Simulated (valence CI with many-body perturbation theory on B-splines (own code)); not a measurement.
## Forbidden lines of Bk XXV

Computed by valence CI with perturbative core correlation (CI+MBPT): five valence electrons over a frozen Dirac-Fock core [Xe] 4f14, a basis of 7 s, 7 p, 8 d, 6 f, 4 g, 1 h functions for each j, with the one-electron correlation potential Σ1, the two-electron term Σ2, the three-electron term Σ3, Breit, model QED; selected CI, second order for the rest, scaled by the run's own slope (own B-spline code, finite nucleus).

No measured spectrum was set against this ion. As an estimate, terms of the open shell hold to 2 to 4 % of their energy, and close levels can change places. Among the levels kept, up to 540 cm⁻¹ of a level comes from second order outside the variational space, and about a tenth of that is noise between levels of different J, which matters for small intervals. Excitations out of the core, of the other parity, are not computed and may begin above about 89.3 eV (a cautious bound); beyond it only levels of the ground parity were kept, without lifetimes.

Lines 51 to 100 of 120 in falling wavelength, among levels below 720170 cm⁻¹, chosen from the decays that carry over 1 % of a level's rate. Wavelengths and rates use the calculated energies, so an error of 5000 cm⁻¹ moves a line at 84.24 nm by 4.2 % and its rate by three times that or more. Electric multipoles are in the length gauge, E1 and E2 with the static RPA response of the core. Weak lines are less certain than strong ones. Lines between different terms over intervals too small for the method are left out, as are lines whose strength nearly cancels.

Levels are named by their leading jj configuration (3d3/2^4 stands for four electrons in 3d with j = 3/2), which in mixed levels can hold well under half, so a name can repeat and another be missing. Letters in brackets count levels of one name in rising energy.

```tsv
λ vac (nm)	Upper	Lower	Type	A (s⁻¹)	Branch %
85.18	(5d3/2^2 5d5/2^3) J=1/2 [a]	(5d3/2^3 5d5/2^2) J=3/2 [a]	M1	2.82e+04	65.7
85.10	(5d3/2 5d5/2^4) J=7/2 [a]	(5d3/2^2 5d5/2^3) J=5/2 [b]	M1	1.14e+04	16.2
84.24	(5d3/2^2 5d5/2^3) J=13/2	(5d3/2^3 5d5/2^2) J=11/2	M1	4.85e+03	99.3
84.19	(5d3/2 5d5/2^4) J=9/2	(5d3/2^2 5d5/2^3) J=7/2 [b]	M1	6.66e+03	13.4
83.94	(5d3/2^3 5d5/2^2) J=3/2 [a]	(5d3/2^4 5d5/2) J=5/2	M1	3.28e+04	100.0
83.86	(5d3/2 5d5/2^4) J=5/2 [a]	(5d3/2^2 5d5/2^3) J=7/2 [a]	M1	1.50e+04	14.8
82.10	(5d3/2 5d5/2^4) J=9/2	(5d3/2^2 5d5/2^3) J=9/2 [b]	M1	1.94e+04	39.1
81.93	(5d3/2^2 5d5/2^3) J=3/2 [b]	(5d3/2^3 5d5/2^2) J=1/2	M1	2.82e+03	15.8
81.74	(5d3/2 5d5/2^4) J=3/2 [a]	(5d3/2^2 5d5/2^3) J=5/2 [b]	M1	1.02e+04	11.7
81.60	(5d3/2^2 5d5/2^3) J=3/2 [a]	(5d3/2^3 5d5/2^2) J=3/2 [a]	M1	2.93e+04	46.1
80.91	(5d3/2^2 5d5/2^3) J=7/2 [b]	(5d3/2^3 5d5/2^2) J=5/2 [b]	M1	6.28e+02	5.0
80.69	(5d3/2 5d5/2^4) J=3/2 [a]	(5d3/2^2 5d5/2^3) J=3/2 [a]	M1	3.47e+04	39.6
80.56	(5d3/2^2 5d5/2^3) J=5/2 [b]	(5d3/2^3 5d5/2^2) J=3/2 [a]	M1	4.93e+03	14.3
79.51	(5d3/2^2 5d5/2^3) J=5/2 [c]	(5d3/2^3 5d5/2^2) J=5/2 [b]	M1	9.84e+02	2.3
79.35	(5d3/2 5d5/2^4) J=11/2	(5d3/2^2 5d5/2^3) J=13/2	M1	7.74e+03	13.6
79.22	(5d3/2^2 5d5/2^3) J=9/2 [b]	(5d3/2^3 5d5/2^2) J=9/2	M1	2.42e+04	56.2
78.85	(5d3/2^2 5d5/2^3) J=5/2 [b]	(5d3/2^3 5d5/2^2) J=7/2 [a]	M1	1.10e+04	31.8
78.40	(5d3/2^2 5d5/2^3) J=3/2 [b]	(5d3/2^3 5d5/2^2) J=5/2 [b]	M1	7.73e+03	43.2
77.48	(5d3/2 5d5/2^4) J=3/2 [a]	(5d3/2^2 5d5/2^3) J=1/2 [a]	M1	2.66e+04	30.3
77.37	(5d3/2^2 5d5/2^3) J=7/2 [b]	(5d3/2^3 5d5/2^2) J=9/2	M1	6.86e+03	54.8
77.19	(5d3/2 5d5/2^4) J=7/2 [a]	(5d3/2^2 5d5/2^3) J=9/2 [a]	M1	2.35e+04	33.4
77.03	(5d3/2^3 5d5/2^2) J=9/2	(5d3/2^4 5d5/2) J=5/2	E2	2.35e+01	45.9
76.30	(5d3/2^2 5d5/2^3) J=7/2 [c]	(5d3/2^3 5d5/2^2) J=7/2 [b]	M1	9.22e+03	38.8
75.96	(5d3/2^2 5d5/2^3) J=7/2 [a]	(5d3/2^3 5d5/2^2) J=5/2 [a]	M1	8.35e+03	24.2
75.55	(5d3/2^2 5d5/2^3) J=1/2 [b]	(5d3/2^3 5d5/2^2) J=1/2	M1	1.42e+04	41.9
74.68	(5d3/2^2 5d5/2^3) J=9/2 [b]	(5d3/2^3 5d5/2^2) J=11/2	M1	7.92e+03	18.4
73.87	(5d3/2 5d5/2^4) J=5/2 [a]	(5d3/2^2 5d5/2^3) J=5/2 [a]	M1	7.75e+04	76.2
73.81	(5d3/2^3 5d5/2^2) J=5/2 [b]	(5d3/2^4 5d5/2) J=5/2	M1	5.23e+02	39.6
73.81	(5d3/2^3 5d5/2^2) J=5/2 [b]	(5d3/2^4 5d5/2) J=5/2	E2	1.26e+02	9.5
73.72	(5d3/2 5d5/2^4) J=11/2	(5d3/2^2 5d5/2^3) J=9/2 [a]	M1	1.03e+04	18.0
73.53	(5d3/2 5d5/2^4) J=7/2 [a]	(5d3/2^2 5d5/2^3) J=7/2 [a]	M1	2.05e+04	29.1
72.37	(5d3/2 5d5/2^4) J=11/2	(5d3/2^2 5d5/2^3) J=11/2	M1	3.33e+04	58.5
71.63	(5d3/2^2 5d5/2^3) J=9/2 [b]	(5d3/2^3 5d5/2^2) J=7/2 [a]	M1	7.12e+03	16.6
71.42	(5d3/2^2 5d5/2^3) J=7/2 [c]	(5d3/2^3 5d5/2^2) J=5/2 [b]	M1	4.47e+03	18.8
70.93	(5d3/2^3 5d5/2^2) J=1/2	(5d3/2^4 5d5/2) J=5/2	E2	6.60e+01	21.7
70.67	(5d3/2^2 5d5/2^3) J=3/2 [c]	(5d3/2^3 5d5/2^2) J=3/2 [b]	M1	5.69e+03	38.9
70.36	(5d3/2^2 5d5/2^3) J=5/2 [c]	(5d3/2^3 5d5/2^2) J=3/2 [a]	M1	6.78e+03	15.5
70.11	(5d3/2^2 5d5/2^3) J=7/2 [b]	(5d3/2^3 5d5/2^2) J=7/2 [a]	M1	4.50e+02	3.6
70.06	(5d3/2 5d5/2^4) J=5/2 [b]	(5d3/2^2 5d5/2^3) J=5/2 [b]	M1	1.62e+04	28.6
69.50	(5d3/2^2 5d5/2^3) J=3/2 [b]	(5d3/2^3 5d5/2^2) J=3/2 [a]	M1	5.73e+03	32.0
69.23	(5d3/2^3 5d5/2^2) J=7/2 [b]	(5d3/2^4 5d5/2) J=5/2	M1	6.66e+02	92.6
69.06	(5d3/2^2 5d5/2^3) J=5/2 [c]	(5d3/2^3 5d5/2^2) J=7/2 [a]	M1	1.60e+04	36.8
68.64	(5d3/2^2 5d5/2^3) J=7/2 [c]	(5d3/2^3 5d5/2^2) J=9/2	M1	9.32e+03	39.2
68.19	(5d3/2 5d5/2^4) J=9/2	(5d3/2^2 5d5/2^3) J=9/2 [a]	M1	8.00e+02	1.6
68.18	(5d3/2^2 5d5/2^3) J=9/2 [c]	(5d3/2^3 5d5/2^2) J=7/2 [b]	M1	9.68e+03	72.5
67.31	(5d3/2^2 5d5/2^3) J=3/2 [a]	(5d3/2^3 5d5/2^2) J=5/2 [a]	M1	1.94e+04	30.5
67.25	(5d3/2^2 5d5/2^3) J=5/2 [d]	(5d3/2^3 5d5/2^2) J=3/2 [b]	M1	8.93e+03	31.2
67.03	(5d3/2 5d5/2^4) J=9/2	(5d3/2^2 5d5/2^3) J=11/2	M1	7.12e+03	14.3
65.73	(5d3/2 5d5/2^4) J=7/2 [a]	(5d3/2^2 5d5/2^3) J=5/2 [a]	M1	2.98e+03	4.2
65.32	(5d3/2 5d5/2^4) J=9/2	(5d3/2^2 5d5/2^3) J=7/2 [a]	M1	1.05e+04	21.1
```

Run time: the calculation behind this took 27 min of wall time on one thread of Intel Xeon at 2.3 GHz. The host was shared with other jobs, which can slow a run.
